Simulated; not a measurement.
Species: No3.75+. Configuration: [Xe] 4f14 5d10 5f14 6p6 6s(up 0.25, down 0) (fractional occupations, a model configuration).

Calculated with a radial shooting solver on a logarithmic mesh with Libxc functionals: scalar-relativistic Kohn-Sham, PBE, spin-polarised, spherical densities, point nucleus.

Energy parts (Ry):
total: -73171.6632
kinetic: 91073.6620
electron-nucleus: -189616.3572
Hartree: 26512.6942
exchange-correlation: -1141.6621

Orbitals (lengths in bohr, moments of r in powers of bohr):
\begin{tabular}{lrrr}
orbital & occ. & eigenvalue (Ry) & <1/r> \\ \hline
1s up & 1 & -11062.99 & 151.4 \\
1s down & 1 & -11062.99 & 151.4 \\
2s up & 1 & -2157.798 & 35.68 \\
2s down & 1 & -2157.797 & 35.68 \\
2p up & 3 & -1712.275 & 27.63 \\
2p down & 3 & -1712.274 & 27.63 \\
3s up & 1 & -564.0769 & 12.96 \\
3s down & 1 & -564.0760 & 12.96 \\
3p up & 3 & -443.4241 & 10.75 \\
3p down & 3 & -443.4231 & 10.75 \\
3d up & 5 & -356.4396 & 9.832 \\
3d down & 5 & -356.4386 & 9.832 \\
4s up & 1 & -154.0511 & 5.674 \\
4s down & 1 & -154.0496 & 5.674 \\
4p up & 3 & -114.8981 & 4.814 \\
4p down & 3 & -114.8963 & 4.814 \\
4d up & 5 & -81.74202 & 4.337 \\
4d down & 5 & -81.74008 & 4.337 \\
4f up & 7 & -48.64056 & 3.996 \\
4f down & 7 & -48.63870 & 3.996 \\
5s up & 1 & -37.98405 & 2.635 \\
5s down & 1 & -37.98124 & 2.635 \\
5p up & 3 & -25.38655 & 2.216 \\
5p down & 3 & -25.38342 & 2.216 \\
5d up & 5 & -13.93745 & 1.864 \\
5d down & 5 & -13.93208 & 1.865 \\
5f up & 7 & -3.53354 & 1.324 \\
5f down & 7 & -3.52344 & 1.324 \\
6s up & 0.25 & -7.79523 & 1.125 \\
6s down & 0 & -7.77985 & 1.124 \\
6p up & 3 & -4.81944 & 0.8723 \\
6p down & 3 & -4.80711 & 0.8713 \\
\end{tabular}

The highest occupied level is 5f down at -47.939 eV. The configuration is held as typed, so some empty levels lie below it. Spin moment in Bohr magnetons: 0.25. Summed over all electrons, <r^2> = 44.47 bohr^2, which gives a Langevin (diamagnetic) susceptibility term of -35.2 x 10^-6 cm^3/mol. The density falls to 0.001 e/bohr^3 at r = 3.16 bohr.

Time and hardware: the run behind this took 0.38 s of wall time on one thread (processor not recorded).
